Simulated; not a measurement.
The geometry has C3v symmetry (within 0.05 Å) and had no frequency check at the DFT level, so a distortion to lower symmetry isn't ruled out.

## Al13N13H30 nanodot (charge 0, multiplicity 1)

Level of theory: PBE0-D3(BJ)/def2-SVP // PBE-D3(BJ)/def2-SVP run with an electronic-structure code.

| Quantity | Result |
|---|---|
| HOMO | -7.17 eV |
| dipole moment | 11.71 D |
| LUMO | -0.64 eV |
| HOMO–LUMO gap | 6.54 eV |
| vertical ionisation energy (Delta-SCF) | 8.38 eV |
| total energy | -105555.50 eV |

```xyz
56

Al    -0.5088    -0.5088    -0.5087
N      0.5713     0.5713     0.5713
N     -1.6263    -1.6263     0.6011
N     -1.6263     0.6009    -1.6264
Al    -0.5051     1.7081     1.7082
N      0.6009    -1.6263    -1.6264
Al     1.7081    -0.5051     1.7082
Al     1.7081     1.7081    -0.5053
Al    -2.8307    -0.6260     1.7564
Al    -2.8309     1.7558    -0.6259
N     -1.6478     0.4990     2.7175
N     -1.6480     2.7170     0.4990
Al    -0.6260    -2.8307     1.7564
Al    -0.6260     1.7562    -2.8308
N      0.4990    -1.6478     2.7175
N      0.4988     2.7173    -1.6479
Al     1.7558    -2.8310    -0.6260
Al     1.7562    -0.6260    -2.8308
N      2.7170    -1.6481     0.4990
N      2.7173     0.4988    -1.6479
N     -3.8443     0.5418     0.5422
Al    -0.6099    -0.6099     3.9862
Al    -0.6105     3.9857    -0.6102
N      0.5417    -3.8443     0.5421
N      0.5427     0.5427    -3.8443
Al     3.9857    -0.6106    -0.6102
H     -2.2294    -2.2294     0.0146
H     -2.2292     0.0144    -2.2296
H      0.2872     2.6865     2.6867
H      0.0144    -2.2292    -2.2297
H      2.6865     0.2872     2.6867
H      2.6869     2.6869     0.2863
H     -3.9051    -1.5373     2.5091
H     -3.9057     2.5082    -1.5371
H     -2.1947     1.1016     3.3588
H     -2.1950     3.3582     1.1017
H     -1.5373    -3.9051     2.5091
H     -1.5371     2.5088    -3.9055
H      1.1016    -2.1947     3.3588
H      1.1014     3.3587    -2.1947
H      2.5082    -3.9057    -1.5371
H      2.5088    -1.5371    -3.9055
H      3.3582    -2.1950     1.1017
H      3.3587     1.1013    -2.1947
H     -4.5000    -0.0229    -0.0222
H     -4.4814     1.1177     1.1180
H      0.2992     0.2992     4.9438
H     -1.6600    -1.6600     4.6261
H      0.2988     4.9438     0.2982
H     -1.6603     4.6252    -1.6609
H     -0.0230    -4.5000    -0.0222
H      1.1177    -4.4814     1.1179
H     -0.0211    -0.0211    -4.5013
H      1.1193     1.1193    -4.4799
H      4.9438     0.2988     0.2982
H      4.6252    -1.6603    -1.6609
```
